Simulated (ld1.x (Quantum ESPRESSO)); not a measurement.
## lead (Pb): ultrasoft pseudisation with revPBE, scalar-relativistic reference atom.

* Element: lead
* Generator: ld1.x (Quantum ESPRESSO) 7.5
* Type: ultrasoft
* Functional: revPBE
* Relativity: scalar-relativistic
* Frozen core: [Kr] 4d10 4f14
* Valence charge: 22
* Reference configuration: 5s2 5p6 5d10 6s2 6p2
* Partial waves: 5s (bound): rcut 1.15, rcutus 1.25 bohr; 6s (bound): rcut 1.15, rcutus 1.25 bohr; 5p (bound): rcut 1.25, rcutus 1.50 bohr; 6p (bound): rcut 1.25, rcutus 1.50 bohr; 5d (bound): rcut 1.60, rcutus 2.00 bohr; 5d channel at -1.05 Ry: rcut 1.60, rcutus 2.00 bohr
* Local potential: all-electron potential smoothed inside 1.05 bohr (lloc = -1)
* Core correction: Bessel-smoothed model core, default radius (core density twice the valence density)
* Augmentation charge: PSQ, inside the norm-conserving radii

All-electron outer shells of the reference configuration (revPBE, scalar-relativistic, ld1.x):

```tsv
shell	level (eV)	outermost node (bohr)	outermost maximum (bohr)
4d	-402.06	0.19	0.39
5s	-144.10	0.45	0.79
4f	-132.83	–	0.35
5p	-85.80	0.49	0.89
5d	-21.15	0.52	1.07
6s	-11.97	1.01	1.98
6p	-3.43	1.18	2.67
```

Does this generation succeed?

No. ld1.x (Quantum ESPRESSO) 7.5 stopped with "chargeps: negative rho": the spherical valence density built from the smooth waves and the augmentation charge turned negative at some radius.

Timing: the run behind this lasted 0.14 s of wall time on one thread (processor not recorded).
